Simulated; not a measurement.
PBE against CCSD(T) for [hydrogen bromide]+. Each level is taken at its own relaxed geometries (where no basis is named, def2-TZVP; correlated levels with the program's default frozen cores; DFT functionals carry a dispersion term only where D3 is named; B3LYP without a tag has the VWN-RPA local term).

The structure compared is the lowest at CCSD(T) among those that both levels reach and that pass the checks made (modes over 15 cm⁻¹, clear bonding, no singlet with degenerate open orbitals and, where defined, T1 under 0.022 for singlets or 0.03 for open shells and <S²> within 0.1 of the pure value). Its geometry at CCSD(T):

```xyz
2

Br     0.7252    -0.0428     0.0098
H     -0.7252     0.0428    -0.0098
```
Charge +1, spin multiplicity 2.

```json
[
 {"quantity": "mean Br–H bond of the doublet (Å)", "B3LYP/6-31G*": "1.465", "PBE": "1.469", "r2SCAN": "1.456", "B3LYP (VWN5)": "1.460", "PBE0": "1.455", "MP2/6-31G*": "1.454", "CCSD(T)": "1.453", "PBE − CCSD(T)": "+0.016"},
 {"quantity": "highest mode of the doublet (cm⁻¹)", "B3LYP/6-31G*": "2447", "PBE": "2359", "r2SCAN": "2431", "B3LYP (VWN5)": "2404", "PBE0": "2452", "MP2/6-31G*": "2534", "CCSD(T)": "2463", "PBE − CCSD(T)": "-104"}
]
```

Open shells are unrestricted. CCSD(T) started from a stationary point reached with PBE0/def2-TZVP. Multiplicity 4 is left out (a loose contact at CCSD(T)). The multiplicity alone is fixed; the levels may sit in different spatial states. 

CCSD(T) is a level with limits of its own, so these are differences from it and not errors. Atoms up to krypton are treated without relativity. Differences are taken before rounding.
Like structures have the same bonds, angles within 12° and torsions within 30°; open shells and d-metal species must also agree within 0.045 Å and 12 % in the top mode, and such a diatomic may not be both longer by over 0.015 Å and stiffer by over 3 % at one level, to screen out the grossest mismatches of electronic state.
Bonds are judged by distance (1.2 times the sum of covalent radii, 1.32 for bridging hydrogen, 1.5 where pieces are held stiffly; atoms across a flat four-ring of two O, N, S or halogen bridges, and doubly bridged s-block atoms, are not joined).
